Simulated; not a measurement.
def2 core potentials replace the inner electrons of Sn.

Cartesian coordinates (Å):
```xyz
78

Sn     2.3665    -0.1749     1.2545
O      1.1148     1.5321     0.9124
Sn    -0.9977     1.8024     1.1155
O     -1.8409    -0.1521     0.8860
Sn    -1.0228    -2.1037     1.2211
O      1.0945    -1.8776     1.0182
O      2.1292    -0.2347    -0.8609
Sn     1.3122     1.7152    -1.1971
O     -0.8097     1.5018    -0.9826
Sn    -2.0719    -0.2079    -1.2271
O     -0.8182    -1.9123    -0.8893
Sn     1.2914    -2.1898    -1.0850
O      4.0899     1.2144     0.9189
O      3.3921     2.4619    -0.8644
C      4.2156     2.1023     0.0263
H      5.1959     2.6476     0.0236
O      0.9526     3.9093    -0.9497
O     -0.5888     3.9708     0.7370
C      0.1863     4.4826    -0.1221
H      0.1955     5.6039    -0.1547
O     -3.0699     2.5603     0.7304
O     -3.7752     1.2182    -0.9804
C     -3.8949     2.1560    -0.1396
H     -4.8717     2.7070    -0.1703
O     -3.7861    -1.6113    -0.9323
O     -3.0917    -2.8729     0.8422
C     -3.9072    -2.5169    -0.0571
H     -4.8760    -3.0820    -0.0807
O     -0.6423    -4.2935     0.9941
O      0.8850    -4.3583    -0.7044
C      0.1197    -4.8690     0.1643
H      0.1162    -5.9901     0.2039
O      3.3596    -2.9488    -0.6819
O      4.0581    -1.6172     1.0389
C      4.1771    -2.5577     0.2008
H      5.1434    -3.1253     0.2489
C      2.5348    -0.0558     3.4109
C      2.9099     1.3338     3.9126
H      3.2802    -0.8304     3.6793
H      1.5467    -0.3944     3.7868
H      2.9386     1.3606     5.0229
H      3.9061     1.6416     3.5391
H      2.1851     2.1026     3.5750
C     -1.1877     2.0508     3.2617
C     -1.7325     3.4109     3.6851
H     -0.1706     1.8565     3.6590
H     -1.8454     1.2141     3.5729
H     -1.8241     3.4696     4.7909
H     -1.0738     4.2371     3.3536
H     -2.7346     3.5970     3.2507
C     -1.2464    -2.2077     3.3732
C     -2.6481    -1.8493     3.8523
H     -0.4707    -1.5184     3.7677
H     -0.9470    -3.2409     3.6394
H     -2.7044    -1.8656     4.9620
H     -2.9514    -0.8372     3.5136
H     -3.4019    -2.5612     3.4621
C      1.4512     1.8467    -3.3546
C      0.4437     2.8092    -3.9701
H      1.3180     0.8028    -3.7060
H      2.5028     2.1359    -3.5481
H      0.5291     2.8194    -5.0778
H     -0.5980     2.5294    -3.7156
H      0.6024     3.8436    -3.6084
C     -2.1986    -0.3022    -3.3878
C     -3.1323     0.7249    -4.0162
H     -2.5040    -1.3465    -3.5977
H     -1.1485    -0.1815    -3.7266
H     -3.1339     0.6312    -5.1232
H     -4.1743     0.6001    -3.6636
H     -2.8287     1.7626    -3.7719
C      1.4736    -2.4643    -3.2288
C      2.1753    -3.7567    -3.6330
H      2.0170    -1.5614    -3.5746
H      0.4311    -2.4085    -3.6033
H      2.2409    -3.8388    -4.7391
H      3.2043    -3.8024    -3.2260
H      1.6352    -4.6470    -3.2561
```
Charge 0, spin multiplicity 1.

Problem. What is the computed LUMO, dipole moment and HOMO (PBE-D3(BJ)/def2-SVP)?

Solution. 
- LUMO: -2.17 eV
- dipole moment: 0.19 D
- HOMO: -6.04 eV
